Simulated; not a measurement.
One change: `C#[C][Zr]([C]#C)([C]#C)[C]#C` becomes `C#[C][Ti]([C]#C)([C]#C)[C]#C`.

PBE0-D4/def2-TZVP geometries, multiplicity 1.

Elements past krypton have def2 core potentials. Scalar relativity is left out up to krypton.

| property | `C#[C][Zr]([C]#C)([C]#C)[C]#C` |
| --- | --- |
| LUMO energy (ωB97M-V/def2-TZVPP) / eV | -0.75 |
| HOMO energy (PBE/def2-TZVPP) / eV | -7.01 |
| size of the dipole moment (B3LYP/def2-TZVPP) / D | 0.00 |
| LUMO energy (PBE0/def2-TZVPP) / eV | -2.72 |
| ideal-gas entropy at 298 K and 1 bar (rigid rotor, harmonic PBE0-D4/def2-TZVP) / J/(mol·K) | 475 |
| HOMO–LUMO gap (ωB97M-V/def2-TZVPP) / eV | 9.62 |

Problem. Give the same properties after the change, and the shifts. (Estimate.)

Solution. The calculation gave: 
```tsv
property	`C#[C][Ti]([C]#C)([C]#C)[C]#C`	shift
LUMO energy (ωB97M-V/def2-TZVPP) / eV	-1.28	-0.53
HOMO energy (PBE/def2-TZVPP) / eV	-7.01	0.00
size of the dipole moment (B3LYP/def2-TZVPP) / D	0.00	0.00
LUMO energy (PBE0/def2-TZVPP) / eV	-3.30	-0.58
ideal-gas entropy at 298 K and 1 bar (rigid rotor, harmonic PBE0-D4/def2-TZVP) / J/(mol·K)	461	-14
HOMO–LUMO gap (ωB97M-V/def2-TZVPP) / eV	9.07	-0.55
```

Modes under 60 cm⁻¹, often nearly free rotors, make the harmonic entropy too high.

B3LYP here is the variant with VWN-RPA as its local correlation; programs differ in this.

Wall-clock times of runs on species here (13 atoms): PBE0-D4/def2-TZVPP single point (2 runs), 3.5 to 5 s each; B97M-V/def2-TZVPP single point (2 runs), 5.5 to 8 s each; PBE0-D4/def2-TZVP relaxation (2 runs), 29 to 36 s each; PBE0-D4/def2-TZVP vibrational analysis (2 runs), 2.2 to 2.8 min each. They ran on one NVIDIA H100 GPU, with 2 threads of AMD EPYC 7R13. The hosts and some GPUs were shared, and the program was a development build.
